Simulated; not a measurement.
`C[N](C)[GaH2]` + `C[SiH3]` → `[SiH3][CH2][GaH2]` + `CNC`  (formal exchange of groups at a Ga–N bond)

Computed with an electronic-structure code on PBE0-D4/def2-TZVP structures; ΔE is electronic, products minus reactants. CCSD(T)/CBS adds triple-zeta CCSD(T) − MP2 to the extrapolated MP2 energy (def2 sets, frozen cores). This one scheme is used for every species. Functionals use def2-TZVPP. B3LYP here is the variant with VWN-RPA as its local correlation; programs differ in this. For Ga outer-core shells are correlated without core-valence functions, which leaves a few kJ/mol of doubt a bond. Scalar relativity is left out up to krypton.

CCSD(T)/CBS gives +0.61 eV.

Another level gave +0.61 eV. Which?
A. HF/def2-TZVPP
B. ωB97M-V/def2-TZVPP
C. B3LYP/def2-TZVPP
D. LDA (SPW92)/def2-TZVPP

C. B3LYP 0.61, LDA (SPW92) 0.69, ωB97M-V 0.57, HF/def2-TZVPP 0.51 eV.

Largest T1 diagnostic among the species: 0.015.

From r2SCAN to r2SCAN0 (25 % exact exchange), in def2-TZVPP and without D4, ΔE moves by −0.05 eV. In def2-TZVPP, CCSD(T) changes the Hartree–Fock value by +0.12 eV (the triples alone add +0.03 eV) and MP2 changes it by +0.13 eV. Leaving LDA and LC-ωPBE aside and taking each functional with its dispersion term where it has one, the values, not all of them listed here, spread over 0.13 eV, from HSE06-D4 to BLYP-D4. LDA lies +0.09 eV from PBE without D4.

CCSD(T)/CBS has its own doubt, a few kJ/mol and more with outer-core shells, so smaller differences from it don't rank the levels.

Wall-clock times of runs on species here (8 to 12 atoms): BLYP-D4/def2-TZVPP single point (4 runs), 0.65 to 3.2 s each; LC-wPBE/def2-TZVPP single point (3 runs), 0.75 to 4.1 s each; PBE0-D4/def2-TZVP relaxation (4 runs), 2.9 to 70 s each; PBE0-D4/def2-TZVP vibrational analysis (4 runs), 18 s to 3.2 min each. They ran on 2 to 4 threads of Arm Neoverse V1 or Arm Neoverse V2 (where recorded). Some hosts were shared, and the program was a development build.
